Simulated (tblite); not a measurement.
Level: GFN2-xTB in tblite, geometry and Hessian alike; calculated harmonic values, unscaled, isolated species. Against measured fundamentals such values can be off by several per cent, at times by over 20. Modes of hydrogen on silicon can be 10 to 20 % off. One conformer each. Thermal functions are those of the rigid rotor and harmonic oscillator, without mixing of conformers.

Question: Order these by their ideal-gas entropy at 298.15 K and 1 bar, highest first (J/(mol K)).
A. `FC(F)CC(C)(C)/C=C/C`
B. `NC[C@H]1CC[Si]1(N)N`
C. `CCc1cc(F)nn1CC`
D. `C#CP(CC=C)C(=O)OC`
E. `C/C(C#N)=N/[SiH2]CC(=O)O`
F. `C#CC#CC#N`

Answer: D (491.6), E (484.0), A (456.0), B (431.7), C (420.4), F (305.9).

| SMILES | atoms | mass (u) | symmetry number | modes under 300 cm⁻¹ | ZPE (kJ/mol) | S translation (J/(mol K)) | S rotation | S vibration | S | Cp |
| --- | --- | --- | --- | --- | --- | --- | --- | --- | --- | --- |
| C#CP(CC=C)C(=O)OC | 19 | 156.03 | 1 | 11 | 363.7 | 171.8 | 127.1 | 192.6 | 491.6 | 190.5 |
| C/C(C#N)=N/[SiH2]CC(=O)O | 18 | 156.04 | 1 | 10 | 323.7 | 171.8 | 128.7 | 183.4 | 484.0 | 187.0 |
| C/C=C/C(C)(C)CC(F)F | 24 | 148.11 | 1 | 10 | 531.2 | 171.2 | 126.7 | 158.1 | 456.0 | 192.4 |
| NC[C@H]1CC[Si]1(N)N | 21 | 131.09 | 1 | 9 | 467.9 | 169.7 | 121.2 | 140.9 | 431.7 | 179.7 |
| CCc1cc(F)nn1CC | 21 | 142.09 | 1 | 8 | 453.8 | 170.7 | 124.9 | 124.9 | 420.4 | 166.2 |
| C#CC#CC#N | 7 | 75.01 | 1 | 4 | 93.9 | 162.7 | 78.5 | 64.7 | 305.9 | 96.7 |

Entropies and Cp are for 298.15 K and 1 bar.

Timing: 4 of the runs behind this (GFN2-xTB harmonic vibrations; inputs of 18 to 24 atoms) needed 0.79 to 1.8 s of wall time each, on one thread of Arm Neoverse N1 or Arm Neoverse V1. The hosts were shared with other jobs, which can slow a run.
